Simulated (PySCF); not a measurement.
Values are calculated unless marked as measured or tabulated.
Si3GeH9O2

The system: Si3GeH9O2, a small molecule (built as: Ge site whose three back bonds go to SiH3, OSiH3, OSiH3); neutral, doublet. The structure, one conformer, was relaxed in the gas phase by PBE0-D3(BJ)/def2-SVP. No frequency run checks that it is a minimum.

SMILES: [SiH3][O][Ge]([SiH3])[O][SiH3]

```tsv
atom	x (Å)	y (Å)	z (Å)
Ge1	0.492	-0.848	-0.905
Si2	1.265	-2.760	0.387
O3	1.373	0.543	-0.215
Si4	1.218	2.174	0.056
O5	-1.218	-0.641	-0.434
Si6	-2.446	0.470	-0.322
H7	0.503	-3.960	-0.065
H8	1.035	-2.508	1.841
H9	2.720	-2.943	0.110
H10	0.657	2.430	1.416
H11	0.312	2.796	-0.962
H12	2.565	2.806	-0.043
H13	-3.614	-0.187	0.332
H14	-2.849	0.955	-1.678
H15	-2.025	1.649	0.496
```

EPR values by unrestricted B3LYP, IGLO-III on O Si, def2-TZVP-core on Ge, pcH-1 on H (-core: s and p functions uncontracted, three tight s functions added).

Task: Predict g and the largest hyperfine couplings. Where does the spin sit?

Result: g = 1.9916, 2.0007, 2.0025. The spin sits on Ge1 (63 %, bonded to 2 O + 1 Si) by Mulliken populations.
```csv
atom,isotope,isotropic (MHz),"dipolar, principal values (MHz)"
Ge1,73Ge,-252.6,"-47.5, 22.8, 24.7"
Si2,29Si,-211.5,"-55.3, 26.6, 28.7"
H8,1H,49.1,"-3.9, 0.3, 3.6"
O3,17O,-20.0,"-29.4, 14.7, 14.8"
O5,17O,-19.1,"-30.0, 15.0, 15.1"
H10,1H,6.2,"-1.0, -0.8, 1.8"
```

Task: How do the isotropic couplings move with BHandHLYP?

Result: Ge1 -252.6 to -270.4 MHz, Si2 -211.5 to -209.4 MHz, H8 49.1 to 50.4 MHz, O3 -20.0 to -24.9 MHz.

Hyperfine couplings lack scalar relativity, which matters from Cu on.

Time and hardware: of two timed runs behind this (inputs of 15 atoms), the shorter took 4.8 min of wall time and the longer 5.1 min, on one thread of Arm Neoverse V2. The hosts were shared with other jobs.
